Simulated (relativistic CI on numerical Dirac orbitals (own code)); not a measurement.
# Og⁷²⁺: sensitivity of the levels to the model

Base calculation: Dirac-Coulomb-Breit CI, separate exchange-only KLI orbitals for each configuration, QED by a radiative potential, unscaled Slater integrals.

Configuration list (outside the closed core [Ar] 3d10): 4s²4p⁶4d¹⁰, 4s²4p⁶4d⁹4f, 4s²4p⁵4d¹⁰4f, 4s²4p⁶4d⁹5s, 4s4p⁶4d¹⁰4f, 4s²4p⁶4d⁹5p, 4s²4p⁶4d⁹5d, 4s²4p⁵4d¹⁰5s, 4p⁶4d¹⁰4f², 4p⁶4d⁹4f³, 4p⁵4d¹⁰4f³, 4p⁶4d⁹4f²5s, 4p⁶4d⁹4f²5p, 4p⁶4d⁹4f²5d. Double excitations out of closed p, d and f shells are left out; levels of such configurations are missing from the list, as are those of other unlisted configurations, and high levels can miss mixing partners. These lack a partner that the ground configuration has and come out too high: 4s²4p⁵4d¹⁰5s.

Variants: (1) P86 correlation estimate; (2) QED terms removed; (3) Breit term removed. Shifts of the energy above 4s²4p⁶4d¹⁰ ¹S0, in eV, for the lowest level and the first level of each name with at least 55 % of one term (blank where a level changes its place among those of its configuration and J or its character, or is not in the variant):

```csv
Level,Base,Δ(1),Δ(2),Δ(3)
4s²4p⁶4d¹⁰ ¹S0,0.00,0.00,0.00,0.00
4s²4p⁶4d⁹4f ³P°0,405.58,+2.64,+0.52,+1.22
4s²4p⁶4d⁹4f ³P°1,413.46,+2.64,+0.52,+1.67
4s²4p⁶4d⁹4f ³H°6,477.16,+2.64,+0.33,+4.32
4s²4p⁶4d⁹4f ³F°4,487.48,+2.64,+0.33,+3.71
4s²4p⁶4d⁹4f ³G°5,490.76,+2.64,+0.33,+3.82
4s²4p⁶4d⁹4f ³H°4,611.12,+2.64,+0.22,+5.18
4s²4p⁶4d⁹4f ³G°3,625.83,+2.64,+0.22,+4.68
4s²4p⁶4d⁹4f ¹P°1,666.38,+2.64,+0.24,+4.50
4s²4p⁵4d¹⁰4f ³D1,1001.63,+2.81,+2.61,+5.68
4s²4p⁵4d¹⁰4f ³G5,1068.43,+2.81,+2.42,+8.06
4s²4p⁵4d¹⁰4f ³F4,1081.29,+2.81,+2.42,+7.70
4s²4p⁵4d¹⁰4f ¹D2,1082.32,+2.81,+2.42,+7.43
4s²4p⁶4d⁹5s ³D3,1348.49,+1.78,-3.75,-0.81
4s²4p⁶4d⁹5s ¹D2,1351.36,+1.78,-3.75,-0.86
4s²4p⁶4d⁹5s ³D1,1544.27,+1.78,-4.05,+1.81
4s²4p⁶4d⁹5s ³D2,1545.90,+1.78,-4.05,+1.92
4s²4p⁶4d⁹5p ³F°2,1666.91,+1.97,-1.39,-1.29
4s²4p⁵4d¹⁰5s ³P°2,1935.00,+1.95,-1.63,+3.06
4s²4p⁵4d¹⁰5s ¹P°1,1938.11,+1.95,-1.61,+3.22
4s²4p⁶4d⁹5p ³F°4,1984.00,+1.97,-0.98,+1.10
4s²4p⁶4d⁹5p ³D°3,1989.86,+1.97,-0.98,+0.97
```

At this charge energies of transitions that change n are usually good to better than 1 %, and those within a shell (Δn = 0) to a few per cent.

Ionisation energy from the two ground configurations alone: base 5666.12 eV; P86 correlation estimate 5668.66 eV; Breit term removed 5671.38 eV.

LS names give the leading component of a level, which can be under half, so a name can repeat, a term be missing and a line seem to break the LS rules.

Timing: 4 timed runs behind this took 2.1 to 3.2 s of wall time each, on one thread of Arm Neoverse N1. The hosts were shared, so the times are rough.
